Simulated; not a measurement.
Results of a calculation; reference values are marked as such.
Lr, configuration [Rn] 5f13 6d1 7s2 7p1 (not the ground configuration). Level of theory: Dirac Kohn-Sham, PBE, spin-unpolarised, spherical densities, finite nucleus; open shells are shared between the two j in proportion to 2j + 1; Fermi nuclear charge, rms radius 5.95 fm (estimated from 0.836 A^(1/3) + 0.57 fm) (a radial shooting solver on a logarithmic mesh with Libxc functionals).

Normalised radial functions P(r) = r R(r) (large component), r in bohr:

r,5f5/2,5f7/2
0.001328,0.0000,0.0000
0.001858,0.0000,0.0000
0.002579,0.0000,0.0000
0.003609,0.0000,0.0000
0.005051,0.0000,0.0000
0.007011,0.0001,0.0001
0.009811,0.0003,0.0002
0.01373,0.0011,0.0008
0.01906,0.0032,0.0026
0.02667,0.0096,0.0080
0.03702,0.0264,0.0229
0.05181,0.0689,0.0616
0.0725,0.1606,0.1474
0.1006,0.3163,0.2965
0.1408,0.5122,0.4903
0.1971,0.6043,0.5928
0.2736,0.3896,0.4024
0.3828,-0.1979,-0.1593
0.5357,-0.8522,-0.8094
0.7436,-1.1209,-1.0999
1.041,-0.9314,-0.9392
1.456,-0.5545,-0.5773
2.021,-0.2508,-0.2723
2.829,-0.0815,-0.0942
3.958,-0.0180,-0.0228
5.495,-0.0024,-0.0035
7.689,-0.0001,-0.0003
10.76,0.0000,0.0000
14.94,0.0000,0.0000

5f5/2: eigenvalue -20.720 eV, 1 radial node at r = 0.347 bohr, <r> = 0.950 bohr, 90 % of the charge inside 1.49 bohr. 5f7/2: eigenvalue -17.950 eV, 1 radial node at r = 0.353 bohr, <r> = 0.980 bohr, 90 % of the charge inside 1.54 bohr.

The run behind this took 0.32 s on one thread (processor not recorded).
